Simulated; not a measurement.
`BCS[SiH2][SiH3]` → `B[SiH](S)[SiH2]C`  (isomerisation)

Program: an electronic-structure code. Geometries: PBE0-D4/def2-TZVP. ΔE: electronic, gas phase. CBS: MP2 limit from def2 TZ/QZ plus the TZ coupled-cluster correction, frozen cores. Functionals use def2-TZVPP. One conformer a species, not always the lowest.

`BCS[SiH2][SiH3]`:

```xyz
14

B    -2.640    1.345    0.323
C    -1.344    0.655   -0.182
S    -1.175   -1.088    0.305
Si    0.721   -1.536   -0.563
Si    2.434   -0.313    0.464
H    -3.422    0.799    1.042
H    -2.838    2.474   -0.020
H    -0.504    1.251    0.205
H    -1.283    0.760   -1.273
H     0.700   -1.249   -2.027
H     0.931   -2.994   -0.357
H     2.104    1.140    0.448
H     2.584   -0.745    1.878
H     3.731   -0.499   -0.243
```

`B[SiH](S)[SiH2]C`:

Cartesian coordinates in Å:
```
B 2.308 0.167 0.461
Si 0.734 -0.994 0.813
S -0.354 -0.529 2.621
Si -0.698 -0.661 -1.035
C -1.531 1.014 -0.897
H 2.327 1.310 0.816
H 3.211 -0.224 -0.218
H 1.047 -2.444 0.931
H -0.278 0.801 2.446
H -1.713 -1.751 -1.023
H 0.064 -0.760 -2.314
H -2.241 1.162 -1.713
H -0.797 1.822 -0.933
H -2.076 1.087 0.047
```

| level | ΔE (kJ/mol) |
| --- | --- |
| r2SCAN-D4 | -39.2 |
| MP2/def2-TZVPP | -32.2 |
| HF/CBS(def2) | -24.1 |
| MP2/CBS(def2) | -30.7 |

**Question.** What does CCSD(T)/CBS give? (An estimate is asked.)

**Answer.** Computed: -34.2 kJ/mol. The listed levels differ from it by -5.0, 2.0, 10.1, 3.5 kJ/mol.

Largest T1 diagnostic among the species: 0.013.

In def2-TZVPP, CCSD(T) changes the Hartree–Fock value by −10.8 kJ/mol (the triples alone add −0.4 kJ/mol) and MP2 changes it by −7.2 kJ/mol.

CCSD(T)/CBS has its own doubt, a few kJ/mol and more with outer-core shells, so smaller differences from it don't rank the levels.

Wall-clock times of runs on species here (14 atoms): PBE0-D4/def2-TZVPP single point (2 runs), 5.5 s each; r2SCAN-D4/def2-TZVPP single point (2 runs), 7 to 8 s each; PBE0-D4/def2-TZVP relaxation (2 runs), 46 to 64 s each; PBE0-D4/def2-TZVP vibrational analysis, 4.6 min; CCSD(T)/def2-TZVPP single point (2 runs), 14 to 19 min each. They ran on 4 threads of Arm Neoverse V1. The hosts were shared, so the times are rough. The program was a development build.
